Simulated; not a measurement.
Energy profile

The step: CH₅BO₂ ([CH3][O][BH][OH]) → CH₄O ([CH3][OH]) + BHO ([BH][O]) (still joined by a long B–O bond); bonds formed: O2–H5; bonds broken: O4–H5; bonds weakened to dative contacts: B1–O2 (atoms numbered as in the saddle structure below).

```tsv
atom	x (Å)	y (Å)	z (Å)
B1	-1.3200	0.2071	0.5065
O2	0.2217	0.3178	0.5096
C3	1.0395	-0.4490	-0.3746
O4	-1.6449	1.4026	0.1780
H5	-0.2313	1.2986	0.1708
H6	-1.8158	-0.8412	0.7760
H7	2.0651	-0.0936	-0.2883
H8	0.6958	-0.3480	-1.4070
H9	0.9897	-1.4943	-0.0712
```

Electronic energies by CCSD(T) at an estimated basis limit (MP2 extrapolated from triple and quadruple zeta, plus CCSD(T) − MP2 in triple zeta), on PBE0-D4/def2-TZVP structures; CH$_{5}$BO$_{2}$, singlet; no counterpoise correction. Program: an electronic-structure code. Basis: def2-TZVPP and def2-QZVPP. Cores are frozen in the correlated methods. Extrapolation: Hartree–Fock as exp(−7.88 √X), correlation as X^−2.97.

**Question.** Give the profile in kcal/mol, counted from the start structure. (Judge from chemistry; the value comes from the calculation.)

**Answer.** Computed:
```csv
point,kcal/mol
start structure,0.00
saddle,52.59
end structure,42.31
"separated: BHO (linked as [BH][O]; B1, O4, H6; singlet) + CH$_{4}$O (linked as [CH3][OH]; O2, C3, H5, H7, H8, H9; singlet)",44.46
```

The T1 diagnostic stays at or below 0.020.

For scale, one of the runs: CCSD(T)/def2-TZVPP, 194 basis functions, launched by `dft run in.yaml --threads 2 --pin off --events-out ev --progress --plain --max-ram 4352MiB`. Time: 48 s of wall clock on 2 CPU threads of an Intel Xeon Platinum 8175M; the host was shared. Peak host memory: 2.4 GiB.
